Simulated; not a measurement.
Reactions of C2H3ClTe, SMILES `C=C(Cl)[TeH]`.

Gas-phase electronic energies from the program, PBE0-D4/def2-TZVP geometries. CCSD(T)/CBS adds triple-zeta CCSD(T) − MP2 to the extrapolated MP2 energy (def2 sets, frozen cores). This one scheme is used for every species. Functionals use def2-TZVPP. B3LYP here is the variant with VWN-RPA as its local correlation; programs differ in this. Elements past krypton have def2 core potentials. For As, Te outer-core shells are correlated without core-valence functions, which leaves a few kJ/mol of doubt a bond. Scalar relativity is left out up to krypton. One conformer a species, not always the lowest.

```json
{"reaction": "`C=C(Cl)[TeH]` + CH₄ → `C=C(C)[TeH]` + HCl", "CCSD(T)/CBS(def2) (kcal/mol)": "-6.6"}
{"reaction": "`C=C(Cl)[TeH]` + H₂O → `C=C(O)Cl` + H₂Te", "CCSD(T)/CBS(def2) (kcal/mol)": "8.0"}
{"reaction": "`C=C(Cl)[TeH]` + `N[AsH2]` → `N[AsH][TeH]` + `C=CCl`", "CCSD(T)/CBS(def2) (kcal/mol)": "-24.6"}
{"reaction": "`C=C(Cl)[TeH]` + `C1[O][AlH][SiH2]1` → `[TeH]C1[O][AlH][SiH2]1` + `C=CCl`", "CCSD(T)/CBS(def2) (kcal/mol)": "-4.1"}
{"reaction": "`C=C(Cl)[TeH]` + `O[SiH](O)O` → `O[Si](O)(O)[TeH]` + `C=CCl`", "CCSD(T)/CBS(def2) (kcal/mol)": "?"}
{"reaction": "`C=C(Cl)[TeH]` + `C[CH2][AlH2]` → `C[CH2][AlH][TeH]` + `C=CCl`", "CCSD(T)/CBS(def2) (kcal/mol)": "-41.4"}
{"reaction": "`C=C(Cl)[TeH]` + acetylene → `C#C[TeH]` + `C=CCl`", "CCSD(T)/CBS(def2) (kcal/mol)": "?"}
{"reaction": "`C=C(Cl)[TeH]` + `BS` → `BSC(=C)Cl` + H₂Te", "CCSD(T)/CBS(def2) (kcal/mol)": "?"}
{"reaction": "`C=C(Cl)[TeH]` + `BCl` → `ClB[TeH]` + `C=CCl`", "CCSD(T)/CBS(def2) (kcal/mol)": "-24.1"}
```

Question: Fill in the missing values. (An estimate is asked.)

Answer: The calculation gave: `C=C(Cl)[TeH]` + `O[SiH](O)O` → `O[Si](O)(O)[TeH]` + `C=CCl`: -21.9 kcal/mol; `C=C(Cl)[TeH]` + acetylene → `C#C[TeH]` + `C=CCl`: -2.6 kcal/mol; `C=C(Cl)[TeH]` + `BS` → `BSC(=C)Cl` + H₂Te: +2.5 kcal/mol.

Largest T1 diagnostic: 0.016, for `C1[O][AlH][SiH2]1`.

Wall times of runs on species here (2 to 11 atoms): PBE0-D4/def2-TZVPP single point (22 runs), 0.2 to 4.9 s each on 2 to 4 threads; PBE0-D4/def2-TZVP relaxation (22 runs), 0.65 to 83 s each on 2 to 4 threads, plus one NVIDIA H100 GPU for one of the runs; CCSD(T)/def2-TZVPP single point (22 runs), 0.25 s to 5 min each on 2 to 4 threads, plus one NVIDIA H100 GPU for one of the runs; PBE0-D4/def2-TZVP vibrational analysis (18 runs), 0.8 s to 2.3 min each on 2 to 4 threads. They ran on various AMD EPYC, Arm Neoverse and Intel Xeon processors (where recorded). Some hosts and some GPUs were shared, so the times are rough. The program was a development build.
